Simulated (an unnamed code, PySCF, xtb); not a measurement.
Reaction R1 → P1, each structure at its B3LYP-D3(BJ)/def2-TZVP stationary point, reached from a drawn start; harmonic modes at that level show minima.
P1, ClH9O4 (SMILES O.O.O.[Cl-].[OH3+]) (charge 0, multiplicity 1):
```xyz
14

O      0.0068     0.0147    -1.4486
H      0.9592     0.0420    -1.0411
H     -0.4685     0.8289    -1.0314
H     -0.4260    -0.7995    -0.9944
O      2.1437     0.1415    -0.0988
H      1.6691     0.1558     0.7763
H      2.7913    -0.5700    -0.0544
O     -0.9708     1.9006    -0.0658
H     -1.8878     2.1838     0.0042
H     -0.7169     1.4865     0.8041
O     -0.8342    -1.8706     0.0308
H     -1.7240    -2.2253     0.1224
H     -0.6163    -1.3847     0.8750
Cl     0.0743     0.0964     2.1215
```
R1, ClH9O4 (SMILES Cl.O.O.O.O) (charge 0, multiplicity 1, Z-matrix in Å and degrees):
```
O
H 1 0.9622
H 1 0.9983 2 108.01
O 3 1.6550 1 169.45 2 145.40
H 4 0.9624 3 117.41 1 111.42
H 4 0.9900 5 106.29 3 115.73
O 6 1.7142 4 167.39 5 -107.85
H 7 0.9618 6 121.53 4 -131.73
H 7 0.9860 8 106.65 6 -118.26
O 9 1.7575 7 166.72 8 120.88
H 10 0.9654 9 114.50 7 106.24
H 10 0.9744 11 104.23 9 110.71
H 1 1.7498 2 121.27 3 -130.19
Cl 13 1.3169 1 167.19 2 -144.73
```

P less R. No zero-point or thermal terms. One arrangement of each flexible species, with no search for the lowest. No counterpoise correction.

The values were computed with the unnamed code; PySCF for the D3/D4 terms; xtb for the GFN methods. All values are computed, each at the level named.

**Question.** One of these levels gives -5.61 kcal/mol for the reaction energy. Which?
A. PBE-D4/def2-TZVPPD
B. B3LYP-D3(BJ)/def2-TZVPPD
C. GFN1-xTB
D. SVWN5/def2-TZVPPD

**Answer.** A, PBE-D4/def2-TZVPPD. The others give 0.07 (GFN1-xTB), -14.49 (SVWN5/def2-TZVPPD), -3.35 (B3LYP-D3(BJ)/def2-TZVPPD)
